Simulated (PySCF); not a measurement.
In(H)3(OH2) (H5InO), SMILES O.[InH3] (of its parts, which are bonded in the computed structure), neutral, multiplicity 1.

The structure is a stationary point at r2SCAN-D4/def2-TZVP. The def2 effective core potentials stand for the cores of In; spin–orbit coupling is left out.

Computed with IEF-PCM-B3LYP/def2-SVP (PySCF).

The values are the electrostatic part of the solvation free energy, E(continuum) − E(gas) at the gas-phase geometry, in a cavity of scaled van der Waals radii (PySCF's table); cavitation and dispersion terms are not included. A continuum can't describe solvent molecules that bind to the metal. In vacuum the orbital gap is 6.37 eV. The dipole moment in vacuum is 3.68 D.

```tsv
solvent	ε	ΔG(elec) (kcal/mol)	dipole (D)	gap (eV)
water	78.36	-9.8	4.36	6.97
tetrahydrofuran	7.43	-8.0	4.23	6.90
dichloromethane	8.93	-8.4	4.25	6.91
```
